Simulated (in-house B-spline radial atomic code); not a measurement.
Ionisation energies with and without relativity, with size and susceptibility from the Dirac run. Dirac energy differences include first-order Breit, QED and recoil terms. NIST's values go from ground level to ground level; the uncertainty of those that are theory runs from under 0.1 % in few-electron ions to several per cent in heavy many-electron ones. Computed with an all-electron radial atomic-structure program (B-spline basis): non-relativistic Hartree-Fock and Dirac-Hartree-Fock, averages of the configuration (point nuclei without relativity, finite nuclei with it).

Some pairs differ by more than the removed electron.

```tsv
ion	configuration	configuration after	ionisation non-relativistic (eV)	ionisation Dirac Breit and QED (eV)	tabulated value (eV)	radius at density 0.001 (bohr)	diamagnetic susceptibility (10⁻⁶ cm³/mol)
B	[He] 2s2 2p1	[He] 2s2	7.932	7.929	8.298019	3.901	-12.55
N	[He] 2s2 2p3	[He] 2s2 2p2	12.210	12.203	14.53413	3.403	-9.9121
V	[Ar] 3d3 4s2	[Ar] 3d4	6.604	6.846	6.746187	4.824	-37.294
Xe	[Kr] 4d10 5s2 5p6	[Kr] 4d10 5s2 5p5	11.685	11.668	12.12984	4.414	-48.469
Ce	[Xe] 4f1 5d1 6s2	[Xe] 4f1 5d2	?	?	?	?	?
Pm	[Xe] 4f5 6s2	[Xe] 4f5 6s1	?	?	?	?	?
Pu	[Rn] 5f6 7s2	[Rn] 5f6 7s1	4.207	4.932	6.02576	5.328	-81.764
```

Task: Fill in the row of Ce.

Result: ionisation non-relativistic (eV): 4.007; ionisation Dirac Breit and QED (eV): 5.082; tabulated value (eV): 5.5386; radius at density 0.001 (bohr): 5.506; diamagnetic susceptibility (10⁻⁶ cm³/mol): -78.096.

Task: Fill in the row of Pm.

Result: ionisation non-relativistic (eV): 4.404; ionisation Dirac Breit and QED (eV): 4.623; tabulated value (eV): 5.58187; radius at density 0.001 (bohr): 5.4; diamagnetic susceptibility (10⁻⁶ cm³/mol): -72.918.

Cost: 28 timed runs behind this took 0.02 to 3.4 s of wall time each (median 0.3 s), on one thread (processor not recorded).
